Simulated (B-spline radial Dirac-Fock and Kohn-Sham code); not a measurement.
Model: relaxed Dirac-Fock hole states (ΔSCF) with Breit and QED corrections and a finite nucleus. Program: a radial atomic solver. Free atoms and ions in their tabulated ground configurations, energies from the vacuum level.

Question: Order these levels by binding energy, lowest first.
A. Nd²⁺ 2p1/2
B. Gd⁷⁺ 2p3/2
C. Rf⁴⁺ 3s
D. Am⁺ 3p3/2
E. Ac 3p3/2
F. Sg⁵⁺ 3d3/2

Answer: E (3929.8 eV), D (4718.8 eV), F (5699.8 eV), A (6741.2 eV), B (7361.6 eV), C (8238.4 eV).

Values without a named source are computed, but for edge energies of neutral atoms, which are taken from tables.
